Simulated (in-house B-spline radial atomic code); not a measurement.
Orbital energies and mean radii along the 33-electron series, configuration [Ar] 3d10 4s2 4p3. The effective charge is n√(-2ε), a non-relativistic measure. Computed with an all-electron radial atomic-structure program (B-spline basis): Dirac-Hartree-Fock, average of the configuration, finite nuclei.

| ion | Z | energy of 4p1/2 (Eh) | mean radius of 4p1/2 (bohr) | energy of 4p3/2 (Eh) | mean radius of 4p3/2 (bohr) | effective charge of 4p1/2 |
| --- | --- | --- | --- | --- | --- | --- |
| Ac56+ | 89 | -137.74 | 0.29816 | -128.08 | 0.32128 | 66.391 |
| Th57+ | 90 | ? | ? | ? | ? | ? |
| Pa58+ | 91 | ? | ? | ? | ? | ? |
| U59+ | 92 | -152.46 | 0.28319 | -140.89 | 0.30716 | 69.848 |
| Np60+ | 93 | -157.58 | 0.27844 | -145.3 | 0.30271 | 71.01 |

Fill in the row of Th57+.

energy of 4p1/2 (Eh): -142.55; mean radius of 4p1/2 (bohr): 0.29304; energy of 4p3/2 (Eh): -132.28; mean radius of 4p3/2 (bohr): 0.31645; effective charge of 4p1/2: 67.538.

Fill in the row of Pa58+.

energy of 4p1/2 (Eh): -147.45; mean radius of 4p1/2 (bohr): 0.28805; energy of 4p3/2 (Eh): -136.55; mean radius of 4p3/2 (bohr): 0.31174; effective charge of 4p1/2: 68.691.

How does the screening of 4p1/2 change?

Z less the effective charge goes from 22.61 at Z = 89 to 21.99 at Z = 93; as the effective charge is taken from the energy by the non-relativistic formula, relativistic binding enters this too.

Time and hardware: 5 timed runs behind this took 0.53 to 0.76 s of wall time each (median 0.63 s), on one thread (processor not recorded).
